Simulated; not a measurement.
Results of a calculation; reference values are marked as such.
Question: Species: Am VIII. Configuration: [Hg] 5f3 6p5 (the NIST ground configuration). Code: a radial shooting solver on a logarithmic mesh with Libxc functionals. Model: non-relativistic Kohn-Sham, LDA (Slater exchange, Perdew-Wang correlation), spin-unpolarised, spherical densities, point nucleus; relativity is left out, which matters for an element this heavy. Some entries of the table are withheld. Estimate them.

orbital,occ.,eigenvalue (Ry),r(max) (bohr)
1s,2,-7895.361,(1)
2s,2,-1384.607,0.05716
2p,6,-1341.630,0.04420
3s,2,-358.1532,0.1542
3p,6,-336.9206,0.1443
3d,10,-297.1235,0.1123
4s,2,-97.22625,0.3349
4p,6,-87.31293,(2)
4d,10,-68.76513,0.3180
4f,14,-42.97091,0.2676
5s,2,-26.81290,0.6806
5p,6,-22.86046,0.6989
5d,10,-15.87033,0.7435
6s,2,-8.82102,1.389
5f,3,-7.62360,0.8693
6p,5,-7.51416,1.484

Answer: 
(1) 1s r(max) (bohr): 0.01057
(2) 4p r(max) (bohr): 0.3312

Run time: the calculation behind this took 0.12 s of wall time on one thread (processor not recorded).
